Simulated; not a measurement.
The gradient vanishes at this geometry of [GeH2F]−.

```xyz
4

Ge     0.0905     0.1568     0.0000
H      1.5940    -0.0698     0.0000
H     -0.8574     1.3456     0.0000
F     -0.8272    -1.4327     0.0000
```
Charge -1, spin multiplicity 1.

A frequency calculation with PBE/def2-TZVPD, restricted as run follows. What does it show?

First-order saddle, 1209i cm⁻¹. Vibrational wavenumbers (cm⁻¹): 1209i, 511, 546, 740, 2156, 2195. The lowest imaginary mode moves mainly H2, H3. Stepping along it and relaxing lowers the energy by 54.3 kcal/mol: the bonds are kept, in a shape that is pyramidal, angles summing to 281° (that point against this one: Ge–H 1.65 against 1.52 Å; F–Ge 1.89 against 1.84 Å; sorted bond angles differing by up to 47°), and the point group is then Cs (minimum).
